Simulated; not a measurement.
`NC(F)O[SiH2]F` and `OC(F)O[SiH2]F` differ in one atom or group.

PBE0-D4/def2-TZVP geometries, multiplicity 1. Each molecule was computed in one conformer, which needn't be the lowest.

```json
{"property": "HOMO–LUMO gap (PBE0/def2-TZVPP) / eV", "`NC(F)O[SiH2]F`": "8.77"}
{"property": "size of the dipole moment (ωB97M-V/def2-TZVPP) / D", "`NC(F)O[SiH2]F`": "1.62"}
{"property": "HOMO energy (PBE0/def2-TZVPP) / eV", "`NC(F)O[SiH2]F`": "-8.24"}
{"property": "LUMO energy (B3LYP/def2-TZVPP) / eV", "`NC(F)O[SiH2]F`": "0.27"}
{"property": "HOMO energy (ωB97M-V/def2-TZVPP) / eV", "`NC(F)O[SiH2]F`": "-10.70"}
{"property": "HOMO–LUMO gap (ωB97M-V/def2-TZVPP) / eV", "`NC(F)O[SiH2]F`": "12.87"}
```

Question: Give the same properties after the change, and the shifts. (An estimate is asked.)

Answer: Computed: 
```csv
property,`OC(F)O[SiH2]F`,shift
HOMO–LUMO gap (PBE0/def2-TZVPP) / eV,9.84,1.07
size of the dipole moment (ωB97M-V/def2-TZVPP) / D,1.60,-0.02
HOMO energy (PBE0/def2-TZVPP) / eV,-9.50,-1.26
LUMO energy (B3LYP/def2-TZVPP) / eV,0.07,-0.20
HOMO energy (ωB97M-V/def2-TZVPP) / eV,-11.83,-1.13
HOMO–LUMO gap (ωB97M-V/def2-TZVPP) / eV,13.81,0.94
```

With PBE0 the HOMO falls by 1.26 eV and the LUMO falls by 0.19 eV, so the gap widens by about 1.07 eV. PBE moves the HOMO by -1.17 eV and ωB97M-V by -1.13 eV. Dipoles are sizes alone; their direction can turn.

B3LYP here is the variant with VWN-RPA as its local correlation; programs differ in this.

Positive LUMOs are unbound, so they and the gaps depend on the basis.

Wall-clock times of runs on species here (10 to 11 atoms): PBE0-D4/def2-TZVPP single point (2 runs), 2.2 to 3.4 s each; wB97M-V/def2-TZVPP single point (2 runs), 8 to 13 s each; PBE0-D4/def2-TZVP relaxation (2 runs), 35 to 55 s each. They ran on 4 threads of Arm Neoverse V1 or Intel Xeon Platinum 8488C. The hosts were shared with other jobs. The program was a development build.
